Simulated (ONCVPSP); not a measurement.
**americium: excitation energies, all-electron against ONCV**

```json
{
 "Element": "americium",
 "Generator": "ONCVPSP 4.0.1",
 "Type": "optimised norm-conserving Vanderbilt (ONCV)",
 "Functional": "BLYP",
 "Relativity": "fully relativistic",
 "Frozen core": "[Xe] 4f14 5d10 5f6",
 "Valence charge": "11",
 "Reference configuration": "6s2 6p6 6d1 7s1.75 7p0.25",
 "Partial waves": "6s+7s: rc 2.05 bohr, ncon 3, nbas 8, qcut 4.7 1/bohr, 2 projectors; 6p+7p: rc 2.40 bohr, ncon 4, nbas 8, qcut 4.9 1/bohr, 2 projectors; 6d: rc 4.00 bohr, ncon 3, nbas 7, qcut 3.3 1/bohr, 2 projectors, debl 2.3 Ha",
 "Local potential": "polynomial inside 1.40 bohr (lpopt 5, dvloc0 -1 Ha)",
 "Core correction": "Teter function, fcfact 4.25, rcfact 1.1"
}
```

Open shells are filled in proportion to 2j + 1.

Energies are relative to the spin-unpolarised reference configuration 6s2 6p6 6d1 7s1.75 7p0.25; without spin polarisation the order of configurations can differ from experiment. Not all tests gave a result: 1 of 4 tests not solved or not reliable.

| valence configuration | charge | ΔE all-electron (eV) | error AE − PS (meV) |
| --- | --- | --- | --- |
| 6s2 6p6 6d1 7s2 7p0 | 0 | -0.819 | -0.1 |
| 6s2 6p6 6d1 7s1 7p0 | +1 | 6.157 | 0.0 |
| 6s2 6p6 6d1 7s1 7p1 | 0 | 2.576 | -0.6 |

Levels in the configuration 6s2 6p6 6d1 7s1 7p0:

```json
{"level": "6s j=1/2", "all-electron (eV)": "-59.891", "pseudo (eV)": "-60.035"}
{"level": "6p j=3/2", "all-electron (eV)": "-28.814", "pseudo (eV)": "-28.907"}
{"level": "6p j=1/2", "all-electron (eV)": "-39.931", "pseudo (eV)": "-40.052"}
{"level": "6d j=5/2", "all-electron (eV)": "-7.537", "pseudo (eV)": "-7.551"}
{"level": "6d j=3/2", "all-electron (eV)": "-8.198", "pseudo (eV)": "-8.214"}
{"level": "7s j=1/2", "all-electron (eV)": "-9.744", "pseudo (eV)": "-9.748"}
```

Note: ghosts flagged at negative energy: s at -44.5 eV; GHOST(+) flagged for d5/2 at 41.0 eV, p3/2 at 42.7 eV, d3/2 at 57.1 eV, p1/2 at 73.8 eV. A true bound ghost makes a file unfit for plane-wave use.

Run time: the ONCVPSP run behind this took 7.6 s of wall time on one thread (processor not recorded).
